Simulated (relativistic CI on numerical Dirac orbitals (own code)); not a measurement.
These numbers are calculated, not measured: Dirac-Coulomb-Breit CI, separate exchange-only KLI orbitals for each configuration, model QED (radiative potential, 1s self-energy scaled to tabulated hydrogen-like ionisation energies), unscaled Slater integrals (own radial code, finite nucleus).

The strongest absorption lines from the ground level of an ion, among the configurations computed and to levels below about 478 eV (vacuum wavelength in Å, gf): 54.349 (0.2), 55.062 (1.1), 56.222 (0.0054), 58.791 (0.21), 72.155 (0.91), 94.694 (5.1), 126.08 (2.5), 156.32 (0.0028).

Which ion is it?
A. Rn18+
B. Pb14+
C. Rn20+
D. Rn16+

A. Rn18+ has 68 electrons and the ground level 4f14 5s2 5p6 1S_0; the strongest line goes to 4f14 5s2 5p5 5d 1P°_1. The pattern of lines fixes the number of electrons, and along that sequence the line energies rise steadily with the charge (about as its square where n changes within one kind of shell, about linearly where n is kept but much faster in heavy ions where fine structure, which grows about as Z⁴, sets the gap, and irregularly where shells cross), which fixes Z. Configurations outside the model, such as inner-shell arrays, can give stronger lines. At this charge energies of transitions that change n are usually good to better than 1 %, and those within a shell (Δn = 0) to a few per cent.

LS names give the leading component of a level, which can be under half, so a name can repeat, a term be missing and a line seem to break the LS rules.

Time and hardware: the calculation behind this needed 3.2 s (wall time) on one thread of AMD EPYC 7R43 (Zen 3). The host was shared with other jobs.
